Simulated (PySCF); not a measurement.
Calculation: ωB97X-D3(BJ)/def2-TZVP run with PySCF 2.14.0.

```python
import json, numpy as np
from pyscf import gto, dft
from fastk import lowrank_exchange
atoms = """
F     -0.902426    -1.442683    -0.001786
Al    -0.047372    -0.046862     0.000731
F     -0.850451     1.379335     0.000500
Cl     2.012212    -0.082849     0.007045
"""
def scf(charge, spin, dm0=None):
    mol = gto.M(atom=atoms, basis='def2-tzvp', ecp={}, charge=charge, spin=spin, verbose=4, max_memory=3780)
    mf = dft.KS(mol, xc='wb97x-d3bj').density_fit(auxbasis="def2-universal-jkfit")
    mf.grids.level = 3
    mf.conv_tol = 1e-8
    mf.max_cycle = 60
    mf.kernel(dm0)
    if not mf.converged:
        mf = mf.newton().run(mf.mo_coeff, mf.mo_occ).undo_soscf()
    return mf
mf = scf(0, 0)
lowrank_exchange(mf)  # same exchange matrices as the stock routine, built faster for response steps
e, occ = np.ravel(mf.mo_energy), np.ravel(mf.mo_occ)
ev = 27.211386245988
occupied, empty = np.sort(e[occ > 0]) * ev, np.sort(e[occ == 0]) * ev
print("highest occupied levels (eV):", np.round(occupied[-6:], 3))
print("lowest empty levels (eV):", np.round(empty[:6], 3))
res = dict(converged=bool(mf.converged), energy=mf.e_tot, dispersion=float(mf.get_dispersion()) if mf.do_disp() else 0.0, nlc=bool(mf.do_nlc()), nao=mf.mol.nao, cycles=mf.cycles,
           occupied=occupied[-8:].tolist(), empty=empty[:8].tolist(), dipole=mf.dip_moment().tolist(), s2=float(mf.spin_square()[0]),
           mulliken=mf.mulliken_pop(verbose=3)[1].tolist(), meta_lowdin=mf.mulliken_meta(verbose=3)[1].tolist())
mf.grids = dft.gen_grid.Grids(mf.mol).set(level=1).build()  # coarser grid for the response steps
for singlet, n in ((True, 6), (False, 3)):
    td = mf.TDA(); td.singlet = singlet; td.nstates = n; td.conv_tol = 1e-4; td.kernel(); td.analyze(verbose=3)
    res["singlets" if singlet else "triplets"] = dict(e=(td.e * ev).tolist(), converged=np.ravel(td.converged).tolist(), f=td.oscillator_strength().tolist() if singlet else None)
dm = mf.make_rdm1()
res["vertical"] = []
for charge, spin in [(1, 1)]:
    ion = scf(charge, spin, np.array([dm / 2, dm / 2]) if dm.ndim == 2 else dm.sum(0))
    res["vertical"].append(dict(charge=charge, spin=spin, energy=ion.e_tot, converged=bool(ion.converged), s2=float(ion.spin_square()[0]), homo=float(np.ravel(ion.mo_energy)[np.ravel(ion.mo_occ) > 0].max() * ev)))
json.dump(res, open("result.json", "w"))
```

Output (fastk is a local helper that only speeds up exchange builds; the second block of atomic charges is the meta-Löwdin one):

```
nuclear repulsion = 197.97135968499
number of shells = 48
number of NR pGTOs = 218
number of NR cGTOs = 136
basis = def2-tzvp
ecp = {}

******** <class 'pyscf.df.df_jk.DFRKS'> ********
method = DFRKS
initial guess = minao
damping factor = 0
level_shift factor = 0
DIIS = <class 'pyscf.scf.diis.CDIIS'>
diis_start_cycle = 1
diis_space = 8
diis_damp = 0
SCF conv_tol = 1e-08
SCF conv_tol_grad = None
SCF max_cycles = 60
direct_scf = False
XC library pyscf.dft.libxc version 7.1.2
    S. Lehtola, C. Steigemann, M. J. T. Oliveira, and M. A. L. Marques,  SoftwareX 7, 1–5 (2018)
XC functionals = wb97x-d3bj
    N. Mardirossian and M. Head-Gordon,  Phys. Chem. Chem. Phys. 16, 9904–9924 (2014)
radial grids:
    Treutler-Ahlrichs [JCP 102, 346 (1995); DOI:10.1063/1.469408] (M4) radial grids

becke partition: Becke, JCP 88, 2547 (1988); DOI:10.1063/1.454033
grids dens level: 3
symmetrized grids: False
small_rho_cutoff = 0
Initial guess from minao.
tot grids = 66584
******** <class 'pyscf.df.df.DF'> ********
auxbasis = def2-universal-jkfit
Create RSH-DF object <pyscf.df.df.DF object at 0x9ed1b86d7d0> for omega=0.3
******** <class 'pyscf.df.df.DF'> ********
auxbasis = auxmol.basis = def2-universal-jkfit
Calc dispersion correction with DFTD3.
Parameters: xc=wb97x, version=d3bj, atm=False
init E= -902.682917805569
  HOMO = -0.461922650669013  LUMO = -0.0887292451687216  gap/eV = 10.15511
cycle= 1 E= -902.570551638341  delta_E= 0.112  |g|= 0.817  |ddm|=  1.9
  HOMO = -0.406433206072675  LUMO = 0.0127984041247156  gap/eV = 11.40787
cycle= 2 E= -902.558803864625  delta_E= 0.0117  |g|= 0.984  |ddm|= 0.84
  HOMO = -0.456252232368805  LUMO = 0.0148836901417398  gap/eV = 12.82026
cycle= 3 E= -902.688379267629  delta_E= -0.13  |g|= 0.0439  |ddm|= 0.384
  HOMO = -0.462412831940114  LUMO = 0.0222221267374944  gap/eV = 13.18759
cycle= 4 E= -902.688919550345  delta_E= -0.00054  |g|= 0.0209  |ddm|= 0.0535
  HOMO = -0.459053673868467  LUMO = 0.0215467058698323  gap/eV = 13.07780
cycle= 5 E= -902.689027973797  delta_E= -0.000108  |g|= 0.00372  |ddm|= 0.0173
  HOMO = -0.459283872444011  LUMO = 0.0213673464942678  gap/eV = 13.07919
cycle= 6 E= -902.68903491738  delta_E= -6.94e-06  |g|= 0.000939  |ddm|= 0.00554
  HOMO = -0.459223667197766  LUMO = 0.0213453552799761  gap/eV = 13.07695
cycle= 7 E= -902.689035430152  delta_E= -5.13e-07  |g|= 0.000197  |ddm|= 0.00156
  HOMO = -0.459271996366412  LUMO = 0.0213276825391457  gap/eV = 13.07778
cycle= 8 E= -902.689035456425  delta_E= -2.63e-08  |g|= 6.13e-05  |ddm|= 0.00038
  HOMO = -0.459261759269403  LUMO = 0.0213313668094277  gap/eV = 13.07761
cycle= 9 E= -902.689035457862  delta_E= -1.44e-09  |g|= 2e-05  |ddm|= 7.05e-05
  HOMO = -0.459263334412342  LUMO = 0.0213308799838213  gap/eV = 13.07763
Extra cycle  E= -902.689035457982  delta_E= -1.2e-10  |g|= 1.84e-05  |ddm|= 2.38e-05
converged SCF energy = -902.689035457982
highest occupied levels (eV): [-15.231 -14.812 -14.626 -14.032 -12.689 -12.497]
lowest empty levels (eV): [0.58  1.416 3.589 3.828 5.623 6.297]
Calc dispersion correction with DFTD3.
Parameters: xc=wb97x, version=d3bj, atm=False
Dipole moment(X, Y, Z, Debye):  0.42782, -0.01043, -0.00430
 ** Mulliken atomic charges  **
charge of    0F =     -0.31438
charge of    1Al =      0.83908
charge of    2F =     -0.31432
charge of    3Cl =     -0.21038
 ** Mulliken atomic charges  **
charge of    0F =     -0.52776
charge of    1Al =      1.36236
charge of    2F =     -0.52781
charge of    3Cl =     -0.30679
tot grids = 23272

******** <class 'pyscf.tdscf.rks.TDA'> for <class 'pyscf.df.df_jk.DFRKS'> ********
nstates = 6 singlet
deg_eia_thresh = 1.000e-03
wfnsym = None
conv_tol = 0.0001
eigh lindep = 1e-12
eigh level_shift = 0
eigh max_cycle = 100

Excitation energies (eV)
[7.64071626 7.79153221 8.39194164 8.84431051 9.28780807 9.37864551]

** Singlet excitation energies and oscillator strengths **
Excited State   1:      7.64072 eV    162.27 nm  f=0.0255
Excited State   2:      7.79153 eV    159.13 nm  f=0.0457
Excited State   3:      8.39194 eV    147.74 nm  f=0.0000
Excited State   4:      8.84431 eV    140.19 nm  f=0.0002
Excited State   5:      9.28781 eV    133.49 nm  f=0.0380
Excited State   6:      9.37865 eV    132.20 nm  f=0.0000

******** <class 'pyscf.tdscf.rks.TDA'> for <class 'pyscf.df.df_jk.DFRKS'> ********
nstates = 3 triplet
deg_eia_thresh = 1.000e-03
wfnsym = None
conv_tol = 0.0001
eigh lindep = 1e-12
eigh level_shift = 0
eigh max_cycle = 100

Excitation energies (eV)
[7.32560714 7.49268598 8.25971383]

** Triplet excitation energies and oscillator strengths **
Excited State   1:      7.32561 eV    169.25 nm  f=0.0000
Excited State   2:      7.49269 eV    165.47 nm  f=0.0000
Excited State   3:      8.25971 eV    150.11 nm  f=0.0000

nuclear repulsion = 197.97135968499
number of shells = 48
number of NR pGTOs = 218
number of NR cGTOs = 136
basis = def2-tzvp
ecp = {}

******** <class 'pyscf.df.df_jk.DFUKS'> ********
method = DFUKS
initial guess = minao
damping factor = 0
level_shift factor = 0
DIIS = <class 'pyscf.scf.diis.CDIIS'>
diis_start_cycle = 1
diis_space = 8
diis_damp = 0
SCF conv_tol = 1e-08
SCF conv_tol_grad = None
SCF max_cycles = 60
direct_scf = False
number electrons alpha = 24  beta = 23
XC library pyscf.dft.libxc version 7.1.2
    S. Lehtola, C. Steigemann, M. J. T. Oliveira, and M. A. L. Marques,  SoftwareX 7, 1–5 (2018)
XC functionals = wb97x-d3bj
    N. Mardirossian and M. Head-Gordon,  Phys. Chem. Chem. Phys. 16, 9904–9924 (2014)
radial grids:
    Treutler-Ahlrichs [JCP 102, 346 (1995); DOI:10.1063/1.469408] (M4) radial grids

becke partition: Becke, JCP 88, 2547 (1988); DOI:10.1063/1.454033
grids dens level: 3
symmetrized grids: False
small_rho_cutoff = 0
tot grids = 66584
******** <class 'pyscf.df.df.DF'> ********
auxbasis = def2-universal-jkfit
Create RSH-DF object <pyscf.df.df.DF object at 0x9ecf1db3150> for omega=0.3
******** <class 'pyscf.df.df.DF'> ********
auxbasis = auxmol.basis = def2-universal-jkfit
Calc dispersion correction with DFTD3.
Parameters: xc=wb97x, version=d3bj, atm=False
init E= -902.689035457982
  alpha nocc = 24  HOMO = -0.459262799289781  LUMO = 0.0213311821483714
  beta  nocc = 23  HOMO = -0.466295037717491  LUMO = -0.459262799289781

WARN: HOMO -0.459262799289781 >= LUMO -0.459262799289781

cycle= 1 E= -902.159528654023  delta_E= 0.53  |g|= 0.284  |ddm|= 0.526
  alpha nocc = 24  HOMO = -0.720429953048085  LUMO = -0.223810190991895
  beta  nocc = 23  HOMO = -0.723916779397053  LUMO = -0.597853163602807
  HOMO = -0.720429953048  LUMO = -0.597853163603  gap/eV = 3.33548
cycle= 2 E= -902.201779807  delta_E= -0.0423  |g|= 0.19  |ddm|= 0.452
  alpha nocc = 24  HOMO = -0.750314321808955  LUMO = -0.203421897004378
  beta  nocc = 23  HOMO = -0.739708769406159  LUMO = -0.513304347238297
  HOMO = -0.739708769406  LUMO = -0.513304347238  gap/eV = 6.16078
cycle= 3 E= -902.212994870972  delta_E= -0.0112  |g|= 0.0524  |ddm|= 0.157
  alpha nocc = 24  HOMO = -0.733391177152836  LUMO = -0.196765700132562
  beta  nocc = 23  HOMO = -0.724591397835919  LUMO = -0.498154610514639
  HOMO = -0.724591397836  LUMO = -0.498154610515  gap/eV = 6.16166
cycle= 4 E= -902.213693921424  delta_E= -0.000699  |g|= 0.0245  |ddm|= 0.033
  alpha nocc = 24  HOMO = -0.737549219909392  LUMO = -0.194769862557762
  beta  nocc = 23  HOMO = -0.728806325639316  LUMO = -0.49226827349846
  HOMO = -0.728806325639  LUMO = -0.492268273498  gap/eV = 6.43653
cycle= 5 E= -902.213973237783  delta_E= -0.000279  |g|= 0.00664  |ddm|= 0.0175
  alpha nocc = 24  HOMO = -0.736001219564251  LUMO = -0.194850038803548
  beta  nocc = 23  HOMO = -0.728246574397496  LUMO = -0.491629180506436
  HOMO = -0.728246574397  LUMO = -0.491629180506  gap/eV = 6.43869
cycle= 6 E= -902.214045355209  delta_E= -7.21e-05  |g|= 0.00291  |ddm|= 0.00992
  alpha nocc = 24  HOMO = -0.734860945528771  LUMO = -0.194813590468209
  beta  nocc = 23  HOMO = -0.728098505688807  LUMO = -0.491617641316658
  HOMO = -0.728098505689  LUMO = -0.491617641317  gap/eV = 6.43497
cycle= 7 E= -902.214080190913  delta_E= -3.48e-05  |g|= 0.0018  |ddm|= 0.0077
  alpha nocc = 24  HOMO = -0.733772074750864  LUMO = -0.194954867378036
  beta  nocc = 23  HOMO = -0.728170083106572  LUMO = -0.491630932692892
  HOMO = -0.728170083107  LUMO = -0.491630932693  gap/eV = 6.43656
cycle= 8 E= -902.214099643469  delta_E= -1.95e-05  |g|= 0.000798  |ddm|= 0.00777
  alpha nocc = 24  HOMO = -0.732988590763577  LUMO = -0.194943688716077
  beta  nocc = 23  HOMO = -0.72816484022617  LUMO = -0.491709965336014
  HOMO = -0.728164840226  LUMO = -0.491709965336  gap/eV = 6.43426
cycle= 9 E= -902.214103960278  delta_E= -4.32e-06  |g|= 0.000179  |ddm|= 0.00487
  alpha nocc = 24  HOMO = -0.732875997239319  LUMO = -0.194936869722706
  beta  nocc = 23  HOMO = -0.728169513300373  LUMO = -0.491724639351574
  HOMO = -0.7281695133  LUMO = -0.491724639352  gap/eV = 6.43399
cycle= 10 E= -902.214104098057  delta_E= -1.38e-07  |g|= 0.000111  |ddm|= 0.000759
  alpha nocc = 24  HOMO = -0.732865572999007  LUMO = -0.194935775714914
  beta  nocc = 23  HOMO = -0.728176680229191  LUMO = -0.491719401437756
  HOMO = -0.728176680229  LUMO = -0.491719401438  gap/eV = 6.43433
cycle= 11 E= -902.214104111631  delta_E= -1.36e-08  |g|= 4.26e-05  |ddm|= 0.000135
  alpha nocc = 24  HOMO = -0.732861326336771  LUMO = -0.194936419391798
  beta  nocc = 23  HOMO = -0.728185858045541  LUMO = -0.491717912144622
  HOMO = -0.728185858046  LUMO = -0.491717912145  gap/eV = 6.43462
cycle= 12 E= -902.214104117267  delta_E= -5.64e-09  |g|= 1.68e-05  |ddm|= 0.000103
  alpha nocc = 24  HOMO = -0.732863090347865  LUMO = -0.194935264342595
  beta  nocc = 23  HOMO = -0.728188786166031  LUMO = -0.491717565568656
  HOMO = -0.728188786166  LUMO = -0.491717565569  gap/eV = 6.43471
Extra cycle  E= -902.214104118328  delta_E= -1.06e-09  |g|= 1.16e-05  |ddm|= 3.62e-05
converged SCF energy = -902.214104118328  <S^2> = 0.7535329  2S+1 = 2.0035298
```

Cost: around 80 core-seconds (rough).
